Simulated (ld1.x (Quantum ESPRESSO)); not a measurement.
**Logarithmic derivatives: Os, TM**

- Element: osmium
- Generator: ld1.x (Quantum ESPRESSO) 7.5
- Type: norm-conserving Troullier–Martins (Kleinman–Bylander form)
- Functional: LDA (PZ)
- Relativity: scalar-relativistic
- Frozen core: [Kr] 4d10 4f14 5s2
- Valence charge: 14
- Reference configuration: 5p6 5d6 6s1 6p0 (charge +1)
- Partial waves: 6s (bound): rc 2.30 bohr; 5p (bound): rc 1.90 bohr; 5d (bound): rc 2.00 bohr
- Local potential: all-electron potential smoothed inside 1.75 bohr (lloc = -2)
- Core correction: none

The phase is arctan(r·u′/u) with u = r·R(r), unwrapped; energies in Ry, scanned from -6 to 5 Ry. A pole is an energy at which the radial function vanishes at the test radius. The pseudo phase is shifted by a multiple of π to meet the all-electron one at the reference energy, and phase errors are pseudo minus all-electron; the curves can meet again beyond the range given. Levels narrower than the energy grid can be missing from the lists of poles.

```csv
channel,radius (bohr),reference energy (Ry),"poles, all-electron","poles, pseudo",unbroken range about the reference energy with phases within 0.05 rad,phase error 1 Ry above the reference energy (rad)
s,2.49,-0.99,1.79,"-1.19, 1.86",-1.1 to 4.4,+0.016
p,2.49,-4.35,"-4.26, 3.68","-4.26, 3.56",the whole range,-0.000
d,2.49,-1.06,-0.47,-0.47,below 2.5,+0.001
```

Note: ghost state, extra bound levels that the all-electron valence spectrum of the same l lacks: s at -16.3 eV. A true bound ghost makes a file unfit for plane-wave use.

Phases in the d channel:

| E (Ry) | all-electron | pseudo |
| --- | --- | --- |
| -6.00 | 1.394 | 1.394 |
| -5.74 | 1.389 | 1.389 |
| -5.48 | 1.384 | 1.384 |
| -5.22 | 1.378 | 1.378 |
| -4.96 | 1.372 | 1.372 |
| -4.70 | 1.365 | 1.365 |
| -4.44 | 1.357 | 1.357 |
| -4.18 | 1.348 | 1.348 |
| -3.92 | 1.338 | 1.338 |
| -3.66 | 1.326 | 1.326 |
| -3.40 | 1.311 | 1.311 |
| -3.14 | 1.294 | 1.294 |
| -2.88 | 1.271 | 1.272 |
| -2.62 | 1.242 | 1.242 |
| -2.36 | 1.201 | 1.201 |
| -2.10 | 1.138 | 1.138 |
| -1.84 | 1.026 | 1.027 |
| -1.58 | 0.773 | 0.773 |
| -1.32 | -0.010 | -0.009 |
| -1.06 | -1.040 | -1.040 |
| -0.80 | -1.399 | -1.399 |
| -0.54 | -1.545 | -1.545 |
| -0.28 | -1.627 | -1.627 |
| -0.02 | -1.685 | -1.684 |
| 0.24 | -1.732 | -1.731 |
| 0.50 | -1.775 | -1.774 |
| 0.76 | -1.820 | -1.818 |
| 1.02 | -1.870 | -1.867 |
| 1.28 | -1.930 | -1.926 |
| 1.54 | -2.009 | -2.002 |
| 1.80 | -2.119 | -2.108 |
| 2.06 | -2.286 | -2.267 |
| 2.32 | -2.558 | -2.524 |
| 2.58 | -2.990 | -2.933 |
| 2.84 | -3.505 | -3.443 |
| 3.10 | -3.901 | -3.856 |
| 3.36 | -4.144 | -4.114 |
| 3.62 | -4.294 | -4.273 |
| 3.88 | -4.392 | -4.376 |
| 4.14 | -4.461 | -4.448 |
| 4.40 | -4.512 | -4.501 |
| 4.66 | -4.551 | -4.542 |
| 4.92 | -4.582 | -4.574 |

Timing: the run behind this needed 8.6 s (wall time) on one thread (processor not recorded).
